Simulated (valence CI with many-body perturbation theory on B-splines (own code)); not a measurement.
Values are calculated unless marked as measured or tabulated.
Fr VII: magnetic and hyperfine properties of the levels

Level of theory: relativistic CI+MBPT: three valence electrons over a frozen Dirac-Fock core [Xe] 4f14 5d10, a basis of 11 s, 11 p, 9 d, 7 f, 5 g, 2 h, 1 i functions for each j, with the one-electron correlation potential Σ1 (screened to all orders), the two-electron term Σ2, the three-electron term Σ3, Breit, model QED; selected single and double excitations, second order for the rest, scaled by the run's own slope (own B-spline code, finite nucleus).

Against measured spectra of neutral and singly charged lanthanides and actinides this method errs by a few hundred cm⁻¹ within a configuration and by up to about 5,000 between configurations. No measured spectrum was set against this ion. As an estimate, levels hold to about 250 cm⁻¹ or 0.2 % of their energy and the worst to 1 %, as in measured heavy ions of charge 2 to 7; those with d or f electrons hold less well. Core correlation moves these levels by up to 15000 cm⁻¹, and in measured spectra 5 to 20 % of such shifts remained as error; rates that hang on mixing are uncertain with them. The list stops below the first excitations out of the core.

A/g_I is the dipole constant over the nuclear g factor μ/I (μ in nuclear magnetons, uniformly magnetised nucleus), B/Q the quadrupole constant per barn. Both hold the static response of the core; the bare values leave it out. Large factors of s and p1/2 electrons are usually good to 5 to 10 %; those of open d and f shells near neutrality can be off by tens of per cent, and small factors of p3/2, d and f electrons come from cancelling terms and can be off by a factor of two or in sign, in half-filled shells by more. B is blank for J = 1/2, where it vanishes, and for nearly pure S terms. Energies count from the lowest level.

Levels are named by their leading jj configuration (3d3/2^4 stands for four electrons in 3d with j = 3/2), which in mixed levels can hold well under half, so a name can repeat and another be missing. Letters in brackets count levels of one name in rising energy.

| Level | E (cm⁻¹) | g | A/g_I (MHz) | A/g_I bare | B/Q (MHz/b) | B/Q bare |
| --- | --- | --- | --- | --- | --- | --- |
| (6s^2 6p1/2) J=1/2 | 0 | 0.665 | 40200 | 37400 |  |  |
| (6s^2 6p3/2) J=3/2 | 54315 | 1.334 | 2590 | 2090 | 7000 | 6070 |
| (6s 6p1/2^2) J=1/2 | 117120 | 2.405 | 131000 | 121000 |  |  |
| (6s 6p1/2 6p3/2) J=3/2 [a] | 155910 | 1.687 | 34100 | 31100 | 5980 | 5180 |
| (6s 6p1/2 6p3/2) J=5/2 | 167020 | 1.411 | 38700 | 35600 | 756 | 568 |
| (6s 6p1/2 6p3/2) J=3/2 [b] | 181920 | 0.923 | -5890 | -5510 | 7110 | 6230 |
| (6s 6p1/2 6p3/2) J=1/2 | 189390 | 1.129 | -33100 | -30800 |  |  |
| (5f5/2 6s^2) J=5/2 | 200890 | 0.856 | 43.7 | 205 | 868 | 473 |
| (5f7/2 6s^2) J=7/2 | 202950 | 1.143 | 244 | 402 | 1060 | 522 |
| (6s 6p3/2^2) J=5/2 | 214960 | 1.366 | 25300 | 23300 | 3090 | 2630 |
| (6s^2 6d3/2) J=3/2 | 224620 | 0.862 | -866 | -975 | -329 | -517 |
| (6s^2 6d5/2) J=5/2 | 237760 | 1.223 | 8740 | 8060 | 4030 | 3310 |
| (6s 6p3/2^2) J=1/2 | 245740 | 1.815 | 145000 | 135000 |  |  |
| (6s 6p3/2^2) J=3/2 | 248180 | 1.195 | -22400 | -21100 | -2890 | -2620 |
| (6s^2 7s) J=1/2 | 264470 | 1.991 | 47500 | 44500 |  |  |
| (5f5/2 6s 6p1/2) J=5/2 [a] | 302720 | 0.682 | -11400 | -10400 | 707 | 318 |
| (6p1/2^2 6p3/2) J=3/2 | 304520 | 1.297 | 1200 | 707 | 5810 | 4990 |
| (5f7/2 6s 6p1/2) J=7/2 [a] | 307020 | 1.119 | 9490 | 8940 | -1070 | -1340 |
| (6s^2 7p1/2) J=1/2 | 311230 | 0.666 | 13000 | 12100 |  |  |
| (5f5/2 6s 6p1/2) J=7/2 | 311720 | 1.196 | 20900 | 19500 | -423 | -683 |
| (5f7/2 6s 6p1/2) J=5/2 | 314250 | 1.097 | -4590 | -3910 | 889 | 553 |
| (5f7/2 6s 6p1/2) J=9/2 | 314970 | 1.220 | 19500 | 18200 | -4000 | -3940 |
| (5f5/2 6s 6p1/2) J=3/2 | 315220 | 0.561 | -34400 | -31500 | -1170 | -1190 |
| (5f5/2 6s 6p1/2) J=5/2 [b] | 324370 | 0.975 | 215 | 322 | 356 | 31.1 |
| (5f7/2 6s 6p1/2) J=7/2 [b] | 324640 | 1.013 | 1160 | 1240 | 1720 | 1150 |
| (6s 6p1/2 6d3/2) J=3/2 | 325950 | 0.551 | -16600 | -15300 | 1580 | 1140 |
| (6s^2 7p3/2) J=3/2 | 329790 | 1.331 | 1920 | 1670 | 2590 | 2270 |
| (6s 6p1/2 6d3/2) J=5/2 | 331580 | 1.073 | 32400 | 29900 | -1700 | -1740 |

Timing: the run behind this took 2.2 min of wall time on one thread of Intel Xeon at 2.3 GHz. The host was shared, so the time is rough.
